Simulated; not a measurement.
Reactions of CH₄BInO (`[InH2][B]1CO1`).

Isolated molecules relaxed with PBE0-D4/def2-TZVP; ΔE leaves out vibrations. CCSD(T)/CBS adds triple-zeta CCSD(T) − MP2 to the extrapolated MP2 energy (def2 sets, frozen cores). This one scheme is used for every species. Functionals use def2-TZVPP. def2 core potentials past Kr. For As, In, Se outer-core shells are correlated without core-valence functions, which leaves a few kJ/mol of doubt a bond. Scalar relativity is left out up to krypton. One conformer a species, not always the lowest.

```
                                                 reaction  CCSD(T)/CBS(def2) (kcal/mol)
    `[InH2][B]1CO1` + `[AsH3]` → `[AsH2][InH2]` + `B1CO1`                             ?
        `[InH2][B]1CO1` + `CCO` → `CC[O][InH2]` + `B1CO1`                          -7.8
     `[InH2][B]1CO1` + `C[SeH]` → `C[Se]B1CO1` + `[InH3]`                         -12.7
`[InH2][B]1CO1` + `O[SiH3]` → `B1CO1` + `[SiH3][O][InH2]`                             ?
            `[InH2][B]1CO1` + H–F → `[F][InH2]` + `B1CO1`                         -16.6
        `[InH2][B]1CO1` + SiH₄ → `[SiH3]B1CO1` + `[InH3]`                           4.5
              `[InH2][B]1CO1` + BH₃ → `BB1CO1` + `[InH3]`                           2.3
                `[InH2][B]1CO1` + H₂ → `B1CO1` + `[InH3]`                          -1.7
        `[InH2][B]1CO1` + SiH₄ → `[SiH3][InH2]` + `B1CO1`                             ?
           `[InH2][B]1CO1` + H₂O → `[OH][InH2]` + `B1CO1`                          -8.2
```

(1) Fill in the missing values. (An estimate is asked.)

Largest T1 diagnostic: 0.017, for `[OH][InH2]`.

Answers

(1) The program gave: `[InH2][B]1CO1` + `[AsH3]` → `[AsH2][InH2]` + `B1CO1`: -16.8 kcal/mol; `[InH2][B]1CO1` + `O[SiH3]` → `B1CO1` + `[SiH3][O][InH2]`: -14.3 kcal/mol; `[InH2][B]1CO1` + SiH₄ → `[SiH3][InH2]` + `B1CO1`: -4.7 kcal/mol.

Wall-clock times of runs on species here (2 to 11 atoms): PBE0-D4/def2-TZVPP single point (21 runs), 0.05 to 4.4 s each on 2 to 4 threads; CCSD(T)/def2-TZVPP single point (21 runs), 0.1 s to 4.1 min each on 2 to 4 threads, plus one NVIDIA H100 GPU for one of the runs; PBE0-D4/def2-TZVP relaxation (21 runs), 0.15 s to 1.7 min each on 2 to 4 threads; PBE0-D4/def2-TZVP vibrational analysis (20 runs), 0.15 s to 5.3 min each on 2 threads. They ran on various AMD EPYC and Arm Neoverse processors (where recorded). Some hosts and some GPUs were shared, so the times are rough. The program was a development build.
